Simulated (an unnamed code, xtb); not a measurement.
GFN2-xTB against CCSD(T) for BeHF, multiplicity 1. Each level is taken at its own relaxed geometries (xtb for GFN2-xTB; the unnamed code for the rest; where no basis is named, def2-TZVP; correlated levels with the program's default frozen cores; DFT functionals carry a dispersion term only where D3 is named).

The structure compared is the lowest at CCSD(T) among those that both levels reach and that pass the checks made (modes over 15 cm⁻¹, clear bonding, no singlet with degenerate open orbitals and, where defined, T1 under 0.022 for singlets or 0.03 for open shells and <S²> within 0.1 of the pure value). Its geometry at CCSD(T):

```xyz
3

Be     0.0159     0.0000    -0.0003
H      1.3442     0.0000    -0.0328
F     -1.3601     0.0000     0.0331
```
Charge 0, spin multiplicity 1.

```json
[
 {"quantity": "mean Be–H bond (Å)", "GFN2-xTB": "1.263", "HF": "1.328", "r2SCAN": "1.330", "MP2": "1.326", "CCSD(T)": "1.329", "GFN2-xTB − CCSD(T)": "-0.066"},
 {"quantity": "mean F–Be bond (Å)", "GFN2-xTB": "1.374", "HF": "1.361", "r2SCAN": "1.375", "MP2": "1.380", "CCSD(T)": "1.376", "GFN2-xTB − CCSD(T)": "-0.003"},
 {"quantity": "highest mode (cm⁻¹)", "GFN2-xTB": "2144", "HF": "2253", "r2SCAN": "2194", "MP2": "2232", "CCSD(T)": "2201", "GFN2-xTB − CCSD(T)": "-57"},
 {"quantity": "harmonic zero-point energy (kcal/mol)", "GFN2-xTB": "5.79", "HF": "6.73", "r2SCAN": "6.47", "MP2": "6.57", "CCSD(T)": "6.53", "GFN2-xTB − CCSD(T)": "-0.74"}
]
```

The ab initio and DFT runs are restricted. Only some starts were tried; other isomers or loose complexes may lie lower. Modes are matched by rank, not by symmetry. 

CCSD(T) is a level with limits of its own, so these are differences from it and not errors. Differences are taken before rounding.
MP2, CCSD(T): Frozen core orbitals: 1, fewer than the noble-gas cores hold.
Bonds are judged by distance (1.2 times the sum of covalent radii, 1.32 for bridging hydrogen, 1.5 where pieces are held stiffly; atoms across a flat four-ring of two O, N, S or halogen bridges, and doubly bridged s-block atoms, are not joined).
